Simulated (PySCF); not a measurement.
Al2Br2Cl4, neutral, multiplicity 1. Atoms are numbered in the order given.

```xyz
8

Al     1.6613     0.0000    -0.0008
Al    -1.6613     0.0000    -0.0008
Br     0.0000     1.7729     0.0043
Cl     2.6815     0.0000     1.8197
Cl     2.6698     0.0000    -1.8279
Br     0.0000    -1.7729     0.0043
Cl    -2.6815     0.0000     1.8197
Cl    -2.6698     0.0000    -1.8279
```
Charge 0, spin multiplicity 1.

Coordinates come from a PBE0-D3(BJ)/def2-SVP optimisation. The isomer is the one that the SMILES or the coordinates give; other isomers of the formula were not compared.

Level of theory: PySCF with ωB97X/def2-SVP.

Symmetry labels are those of the subgroup C2v that the program uses (full group C2v).

Computed valence orbital energies around the gap with their symmetry:
```csv
orbital,symmetry,energy (eV)
HOMO−7,A1,-12.34
HOMO−6,B2,-12.29
HOMO−5,B1,-12.18
HOMO−4,A2,-12.07
HOMO−3,A2,-11.93
HOMO−2,B1,-11.84
HOMO−1,B2,-11.70
HOMO,A1,-11.61
LUMO,B1,1.14
LUMO+1,A1,1.16
LUMO+2,B2,1.69
LUMO+3,A1,2.76
```
